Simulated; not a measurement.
A set of 12 reactions (substitution), with CCSD(T)/CBS values in kJ/mol:

```json
{"reaction": "`F[SiH](Cl)C[SiH3]` + `[SiH3][AsH2]` → `[SiH3]C[AsH][SiH3]` + `F[SiH2]Cl`", "ΔE": "49.0"}
{"reaction": "`CBBC` + `CCN` → `CCNC` + `BBC`", "ΔE": "71.7"}
{"reaction": "`C#[C][GeH2][SbH2]` + `FB[SeH]` → `C#C[Se]BF` + `[GeH3][SbH2]`", "ΔE": "64.0"}
{"reaction": "`C[O][SnH2][OH]` + `N[SiH](N)S` → `CN[SiH](N)S` + `[OH][SnH2][OH]`", "ΔE": "-25.1"}
{"reaction": "`NC(=O)C(O)O` + `C=N` → `C=NC(O)O` + `NC=O`", "ΔE": "14.8"}
{"reaction": "`CO[Si](F)(F)SC` + `[SH][Cd][Cl]` → `C[S][Cd][Cl]` + `CO[Si](F)(F)S`", "ΔE": "14.6"}
{"reaction": "`N=[C](O)[GeH2][NH2]` + H₂S → `N=C(O)S` + `[NH2][GeH3]`", "ΔE": "26.8"}
{"reaction": "`CC(N)C=O` + `N=C(N)O` → `N/C(O)=N\\C=O` + `CCN`", "ΔE": "-57.9"}
{"reaction": "`CCC(C)CC` + `[OH][AlH][I]` → `CC[O][AlH][I]` + `CCCC`", "ΔE": "44.5"}
{"reaction": "`NC/N=C/[SiH3]` + `CCS` → `CCSCN` + `N=C[SiH3]`", "ΔE": "-6.4"}
{"reaction": "`CC1N=C1S` + `[OH][Sn][F]` → `C[O][Sn][F]` + `SC1=NC1`", "ΔE": "65.0"}
{"reaction": "`FC[SiH2]Br` + `[CH3][GaH][NH2]` → `[CH3][GaH][NH]CF` + `[SiH3]Br`", "ΔE": "14.2"}
```

Calculated with an electronic-structure code (gas phase, PBE0-D4/def2-TZVP geometries, no zero-point term in ΔE). CBS: MP2 limit from def2 TZ/QZ plus the TZ coupled-cluster correction, frozen cores. This one scheme is used for every species. Double bonds are as drawn, so ΔE can hold a change between cis and trans. DFT in def2-TZVPP. Elements past krypton have def2 core potentials. For As, Br, Cd, Ga, Ge, I, Sb, Se, Sn outer-core shells are correlated without core-valence functions, which leaves a few kJ/mol of doubt a bond. Scalar relativity is left out up to krypton. One conformer a species, not always the lowest.

**Question.** Give the mean, mean absolute and largest difference (level minus CCSD(T)/CBS, kJ/mol) for: r2SCAN-D4, PBE0-D4, ωB97X-V, B2PLYP, r2SCAN, PBE0, MP2/def2-TZVPP, SCS-MP2/def2-TZVPP, CCSD(T)/def2-TZVPP, MP2/def2-QZVPP, SCS-MP2/def2-QZVPP, HF/CBS(def2), MP2/CBS(def2), CCSD/CBS(def2). (Best estimate.)

**Answer.** The calculation gave: 
```json
{"level": "r2SCAN-D4", "mean": "-3.5", "mean absolute": "5.6", "largest": "-18.8"}
{"level": "PBE0-D4", "mean": "-3.5", "mean absolute": "4.7", "largest": "-16.5"}
{"level": "ωB97X-V", "mean": "-2.8", "mean absolute": "4.2", "largest": "-8.5"}
{"level": "B2PLYP", "mean": "-3.6", "mean absolute": "4.6", "largest": "-12.0"}
{"level": "r2SCAN", "mean": "-3.6", "mean absolute": "6.1", "largest": "-18.8"}
{"level": "PBE0", "mean": "-3.8", "mean absolute": "5.7", "largest": "-16.4"}
{"level": "MP2/def2-TZVPP", "mean": "-1.0", "mean absolute": "2.7", "largest": "5.1"}
{"level": "SCS-MP2/def2-TZVPP", "mean": "-2.0", "mean absolute": "2.9", "largest": "-5.8"}
{"level": "CCSD(T)/def2-TZVPP", "mean": "-1.0", "mean absolute": "1.8", "largest": "-5.5"}
{"level": "MP2/def2-QZVPP", "mean": "-0.5", "mean absolute": "2.6", "largest": "6.1"}
{"level": "SCS-MP2/def2-QZVPP", "mean": "-1.4", "mean absolute": "2.2", "largest": "-4.9"}
{"level": "HF/CBS(def2)", "mean": "-3.5", "mean absolute": "7.9", "largest": "-26.2"}
{"level": "MP2/CBS(def2)", "mean": "-0.1", "mean absolute": "2.9", "largest": "7.0"}
{"level": "CCSD/CBS(def2)", "mean": "0.5", "mean absolute": "1.1", "largest": "3.2"}
```

The largest T1 diagnostic in the set is 0.018, for `[OH][Sn][F]` (customary mark 0.02).

CCSD(T)/CBS is a level of theory with its own doubt, and the functionals carry their triple-zeta basis error, so these figures describe this set and don't rank the functionals.

Wall times of runs on species here (3 to 20 atoms): PBE0-D4/def2-TZVPP single point (47 runs), 0.25 to 6.5 s each on 2 to 4 threads, plus one NVIDIA H100 GPU for 2 of the runs; r2SCAN-D4/def2-TZVPP single point (47 runs), 0.45 to 9 s each on 2 to 4 threads, plus one NVIDIA H100 GPU for 2 of the runs; MP2/def2-QZVPP single point (39 runs), 3.5 to 43 s each on 2 to 4 threads, plus one NVIDIA H100 GPU for 4 of the runs; CCSD(T)/def2-QZVPP single point (7 runs), 8 to 89 s each on 2 to 4 threads, plus one NVIDIA H100 GPU for 3 of the runs; CCSD(T)/def2-TZVPP single point (47 runs), 0.3 s to 7.6 min each on 2 to 4 threads, plus one NVIDIA H100 GPU for 6 of the runs; PBE0-D4/def2-TZVP vibrational analysis (35 runs), 2.9 s to 4.9 min each on 2 to 4 threads. They ran on various AMD EPYC, Arm Neoverse and Intel Xeon processors (where recorded). Some hosts and some GPUs were shared, so the times are rough. The program was a development build.
